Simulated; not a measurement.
Species: Ac83+. Configuration: [He] 2s2 2p2. All-electron calculation, scalar-relativistic Kohn-Sham, exchange-only LDA, spin-polarised, spherical densities, point nucleus; open shells are filled with parallel spins first (spin-orbit coupling, left out, can overturn this in heavy ions). Program: a radial shooting solver on a logarithmic mesh with Libxc functionals.

Radial electron density D(r) = 4 pi r^2 rho(r):

r (bohr),D(r) (e/bohr),spin D(r)
0.0005648,8.263,-0.000789
0.0006953,11.07,-0.000791
0.000863,14.91,-0.000508
0.001063,19.73,0.000395
0.001319,26.15,0.00276
0.001624,33.94,0.00790
0.002015,43.88,0.0193
0.002481,55.29,0.0417
0.003079,68.83,0.0886
0.003791,82.89,0.177
0.004705,97.36,0.354
0.005793,109.4,0.674
0.00719,117.7,1.28
0.008852,119.3,2.33
0.01099,112.8,4.17
0.01353,99.52,7.02
0.01679,81.97,11.5
0.02067,67.35,17.3
0.02565,60.53,24.5
0.03158,63.52,31.0
0.0392,70.91,35.1
0.04826,72.33,34.0
0.05942,61.48,27.5
0.07375,40.05,17.5
0.0908,19.50,8.52
0.1127,6.275,2.81
0.1387,1.341,0.631
0.1722,0.1525,0.0771
0.212,0.009603,0.00528
0.2631,0.0002313,0.000141

D(r) has 2 maxima, at r = 0.00837, 0.0449 bohr, and minima at 0.0265 bohr, inside which lie 2.17 electrons.

The run behind this took 0.08 s of wall time on one thread (processor not recorded).
